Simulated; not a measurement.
Reactions of `C#C[SiH2]S`.

Computed with an electronic-structure code on PBE0-D4/def2-TZVP structures; ΔE is electronic, products minus reactants. CBS: MP2 limit from def2 TZ/QZ plus the TZ coupled-cluster correction, frozen cores. This one scheme is used for every species. Functionals use def2-TZVPP. B3LYP here is the variant with VWN-RPA as its local correlation; programs differ in this. Open shells (•) are unrestricted, without spin–orbit coupling. def2 core potentials past Kr. For Se, Sn outer-core shells are correlated without core-valence functions, which leaves a few kJ/mol of doubt a bond. Scalar relativity is left out up to krypton. Each species was taken in one conformer, which may not be the lowest.

```tsv
reaction	B3LYP-D4 (eV)	MP2/CBS(def2) (eV)	ωB97M-V (eV)	PBE0-D4 (eV)	CCSD(T)/CBS(def2) (eV)
`C#C[SiH2]S` + H₂Se → `S[SiH2][SeH]` + acetylene	-0.26	-0.32	-0.28	-0.31	-0.30
`C#C[SiH2]S` + `[SiH3][SeH]` → `C#C[Se][SiH3]` + `[SiH3]S`	0.73	0.76	0.77	0.72	0.78
`C#C[SiH2]S` + `BO` → `BO[SiH2]S` + acetylene	-0.57	-0.55	-0.58	-0.49	-0.57
`C#C[SiH2]S` → `C#CS` + `[SiH2]`	3.71	4.09	3.76	3.87	3.85
`C#C[SiH2]S` → acetylene + `[SiH]S`	1.96	2.25	1.97	2.10	2.05
`C#C[SiH2]S` + `[CH3][SnH3]` → `[CH3][SnH2][SiH2]S` + acetylene	0.08	0.06	0.11	0.02	0.04
`C#C[SiH2]S` + H₂ → `[SiH3]S` + acetylene	0.18	0.28	0.16	0.17	0.19
`C#C[SiH2]S` → `[SH]`• + `C#C[SiH2]`•	3.71	4.34	3.98	3.82	3.98
`C#C[SiH2]S` + H–F → `C#C[SiH2]F` + H₂S	-0.84	-0.73	-0.83	-0.69	-0.79
`C#C[SiH2]S` + acetylene → `C#C[SiH2]C#C` + H₂S	0.18	0.21	0.21	0.23	0.20
```

Largest T1 diagnostic: 0.030, for `C#C[SiH2]`•, so its coupled-cluster energy is less sure.

Wall times of runs on species here (2 to 12 atoms): PBE0-D4/def2-TZVPP single point (21 runs), 0.05 to 6 s each on 2 to 4 threads; B97M-V/def2-TZVPP single point (20 runs), 0.15 to 21 s each on 2 threads; PBE0-D4/def2-TZVP relaxation (21 runs), 0.15 to 58 s each on 2 to 4 threads; PBE0-D4/def2-TZVP vibrational analysis (20 runs), 0.15 s to 4.6 min each on 2 threads. They ran on various AMD EPYC, Arm Neoverse and Intel Xeon processors (where recorded). Some hosts were shared with other jobs. The program was a development build.
